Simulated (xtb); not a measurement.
Intended: H$_{11}$Si$_{5}$, charge +1, singlet, geometry from GFN2-xTB (a state made from the parent by changing its charge), atoms displaced at random by about 0.06 Å a coordinate, GFN2-xTB run with xtb 6.7.1.

xtb was given this input:
```
$ xtb mol.xyz --gfn 2 --chrg 1 --uhf 0 --hess --json

# file mol.xyz
16

Si    -1.14533849    -0.02223213     1.90281197
Si    -0.01014816    -0.02892263    -0.16297848
Si     0.02323671     2.35139232    -0.70662324
Si    -1.04722381    -1.34654993    -1.55872525
Si     2.20768014    -0.89738672     0.56887284
H     -1.77714945     0.90286235     2.73792079
H     -1.61370601    -1.27085823     2.66259245
H      0.55384259     3.10522195     0.40687370
H      0.74409748     2.56846511    -1.93643194
H     -1.39801317     2.58516560    -0.94262150
H     -0.61155188    -1.19836874    -3.00787472
H     -1.03001239    -2.79247168    -1.23373888
H     -2.47142209    -1.04265013    -1.65557955
H      2.64324740    -0.08894728     1.71634651
H      2.13036462    -2.29590828     0.77224321
H      3.08675142    -0.45873451    -0.52908742
```

Output, abridged:

```
   ID    Z sym.   atoms
    1   14 Si     1-5
    2    1 H      6-16

           -------------------------------------------------
          |                Calculation Setup                |
           -------------------------------------------------

           -------------------------------------------------
          |                 G F N 2 - x T B                 |
           -------------------------------------------------

          ...................................................
          :                      SETUP                      :
          :.................................................:
          :  # basis functions                  61          :
          :  # atomic orbitals                  56          :
          :  # shells                           26          :
          :  # electrons                        30          :
          :  max. iterations                   250          :
          :  Hamiltonian                  GFN2-xTB          :
          :  restarted?                      false          :
          :  GBSA solvation                  false          :
          :  PC potential                    false          :
          :  electronic temp.          300.0000000     K    :
          :  accuracy                    1.0000000          :
          :  -> integral cutoff          0.2500000E+02      :
          :  -> integral neglect         0.1000000E-07      :
          :  -> SCF convergence          0.1000000E-05 Eh   :
          :  -> wf. convergence          0.1000000E-03 e    :
          :  Broyden damping             0.4000000          :
          :  net charge                          1          :
          :  unpaired electrons                  0          :
          ...................................................

 iter      E             dE          RMSdq      gap      omega  full diag
   1    -13.7452496 -0.137452E+02  0.835E+00    1.79       0.0  T
   2    -13.8956076 -0.150358E+00  0.608E+00    0.96       1.0  T
   3    -13.8886028  0.700487E-02  0.314E+00    1.79       1.0  T
   4    -13.8063267  0.822760E-01  0.333E+00    0.64       1.0  T
   5    -13.9010838 -0.947571E-01  0.115E+00    1.67       1.0  T
   6    -13.9056961 -0.461231E-02  0.685E-01    1.51       1.0  T
   7    -13.9069924 -0.129627E-02  0.442E-01    1.45       1.0  T
   8    -13.9073624 -0.370021E-03  0.139E-01    1.42       1.0  T
   9    -13.9074671 -0.104649E-03  0.646E-02    1.40       1.0  T
[...]
         :: total energy             -13.772333367524 Eh    ::
[...]
       6    244.13    -0.52850 ( 99.82%)    -0.58677 (  0.18%)    -0.52860
   ------------------------------------------------------------------------

   temp. (K)  partition function   enthalpy   heat capacity  entropy
                                   cal/mol     cal/K/mol   cal/K/mol   J/K/mol
 298.15  VIB  0.119E+04             4644.739     29.661     27.469
         ROT  0.840E+06              888.752      2.981     30.090
         INT  0.998E+09             5533.491     32.642     57.559
         TR   0.180E+28             1481.254      4.968     40.938
         TOT                        7014.7453    37.6100    98.4966   412.1099

       T/K    H(0)-H(T)+PV         H(T)/Eh          T*S/Eh         G(T)/Eh
   ------------------------------------------------------------------------
    298.15    0.111787E-01    0.972875E-01    0.467989E-01    0.504886E-01
   ------------------------------------------------------------------------

         :::::::::::::::::::::::::::::::::::::::::::::::::::::
         ::                  THERMODYNAMIC                  ::
         :::::::::::::::::::::::::::::::::::::::::::::::::::::
         :: total free energy         -13.721844762335 Eh   ::
         ::.................................................::
         :: total energy              -13.772333367547 Eh   ::
         :: zero point energy           0.086108821567 Eh   ::
         :: G(RRHO) w/o ZPVE           -0.035620216355 Eh   ::
         :: G(RRHO) contrib.            0.050488605212 Eh   ::
         :::::::::::::::::::::::::::::::::::::::::::::::::::::
imag cut-off (cm-1) :    5.00
 found            6  significant imaginary frequencies
 writing imag mode distorted coords to xtbhess.xyz
 for further optimization.

           -------------------------------------------------
          | TOTAL ENERGY              -13.772333367547 Eh   |
          | TOTAL ENTHALPY            -13.675045837710 Eh   |
          | TOTAL FREE ENERGY         -13.721844762335 Eh   |
          | GRADIENT NORM               0.124406212749 Eh/α |
          | HOMO-LUMO GAP               1.393441106152 eV   |
           -------------------------------------------------
########################################################################
[WARNING] Runtime exception occurred
-1- hessian_numhess: Hessian on incompletely optimized geometry!
########################################################################

normal termination of xtb
```

What went wrong, and how is it mended?

--hess was run on a geometry that wasn't optimised. The run ends without an error, but with the wrong result: -13.77233 Eh against -13.79286 Eh for the correct input (12.88 kcal/mol). Signs: gap 1.39 eV in place of 1.52 eV; gradient norm 0.124 Eh/bohr in place of 0.001 Eh/bohr. Mend: use --ohess.
```diff
-$ xtb mol.xyz --gfn 2 --chrg 1 --uhf 0 --hess --json
+$ xtb mol.xyz --gfn 2 --chrg 1 --uhf 0 --ohess --json
```
